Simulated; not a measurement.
Values are calculated unless marked as measured or tabulated.
Gd36+, 28 electrons, occupied as [Ne] 3s1.5 3p6 3d10 4f0.5 (fractional occupations, a model configuration). Level of theory: Dirac Kohn-Sham, LDA (Slater exchange, VWN5 correlation), spin-unpolarised, spherical densities, point nucleus; open shells fill j = l - 1/2 first (a radial shooting solver on a logarithmic mesh with Libxc functionals).

Unscreened Slater integrals over Kohn-Sham orbitals (hartree). Large and small components are both included. Empty in this configuration: 4f7/2.

| integral | value |
|---|---|
| F0(4f5/2,4f5/2) | 2.0161 |
| F2(4f5/2,4f5/2) | 1.1007 |
| F4(4f5/2,4f5/2) | 0.72760 |
| F0(4f5/2,3d5/2) | 2.4645 |
| F2(4f5/2,3d5/2) | 0.86316 |
| F4(4f5/2,3d5/2) | 0.47305 |
| G1(4f5/2,3d5/2) | 0.78574 |
| G3(4f5/2,3d5/2) | 0.46880 |
| G5(4f5/2,3d5/2) | 0.32625 |
| F0(4f5/2,3d3/2) | 2.4686 |
| F2(4f5/2,3d3/2) | 0.84747 |
| G1(4f5/2,3d3/2) | 0.77118 |
| G3(4f5/2,3d3/2) | 0.45933 |
| F0(4f5/2,3p3/2) | 2.4326 |
| F2(4f5/2,3p3/2) | 0.98008 |
| G2(4f5/2,3p3/2) | 0.73469 |
| G4(4f5/2,3p3/2) | 0.49134 |
| F0(4f5/2,4f7/2) | 2.0119 |
| F2(4f5/2,4f7/2) | 1.0993 |
| F4(4f5/2,4f7/2) | 0.72691 |
| G2(4f5/2,4f7/2) | 1.0940 |
| G4(4f5/2,4f7/2) | 0.72350 |
| G6(4f5/2,4f7/2) | 0.53270 |
| F0(3d5/2,3d5/2) | 4.2120 |
| F2(3d5/2,3d5/2) | 2.1519 |
| F4(3d5/2,3d5/2) | 1.3857 |
| F0(3d5/2,3d3/2) | 4.2486 |
| F2(3d5/2,3d3/2) | 2.1640 |
| G2(3d5/2,3d3/2) | 2.1367 |
| G4(3d5/2,3d3/2) | 1.3754 |
| F0(3d5/2,3p3/2) | 3.9191 |
| F2(3d5/2,3p3/2) | 1.8825 |
| G1(3d5/2,3p3/2) | 2.0364 |
| G3(3d5/2,3p3/2) | 1.3493 |
| F0(3d5/2,4f7/2) | 2.4538 |
| F2(3d5/2,4f7/2) | 0.85477 |
| F4(3d5/2,4f7/2) | 0.46718 |
| G1(3d5/2,4f7/2) | 0.78408 |
| G3(3d5/2,4f7/2) | 0.46788 |
| G5(3d5/2,4f7/2) | 0.32563 |
| F0(3d3/2,3d3/2) | 4.2865 |
| F2(3d3/2,3d3/2) | 2.1775 |
| F0(3d3/2,3p3/2) | 3.9475 |
| F2(3d3/2,3p3/2) | 1.8791 |
| G1(3d3/2,3p3/2) | 2.0112 |
| G3(3d3/2,3p3/2) | 1.3325 |
| F0(3d3/2,4f7/2) | 2.4578 |
| F2(3d3/2,4f7/2) | 0.83908 |
| G3(3d3/2,4f7/2) | 0.45122 |
| G5(3d3/2,4f7/2) | 0.31396 |
| F0(3p3/2,3p3/2) | 3.7453 |
| F2(3p3/2,3p3/2) | 1.8782 |
| F0(3p3/2,4f7/2) | 2.4228 |
| F2(3p3/2,4f7/2) | 0.97212 |
| G2(3p3/2,4f7/2) | 0.73070 |
| G4(3p3/2,4f7/2) | 0.48888 |
| F0(4f7/2,4f7/2) | 2.0077 |
| F2(4f7/2,4f7/2) | 1.0980 |
| F4(4f7/2,4f7/2) | 0.72627 |
| F6(4f7/2,4f7/2) | 0.53476 |

The calculation behind this took 0.09 s on one thread (processor not recorded).
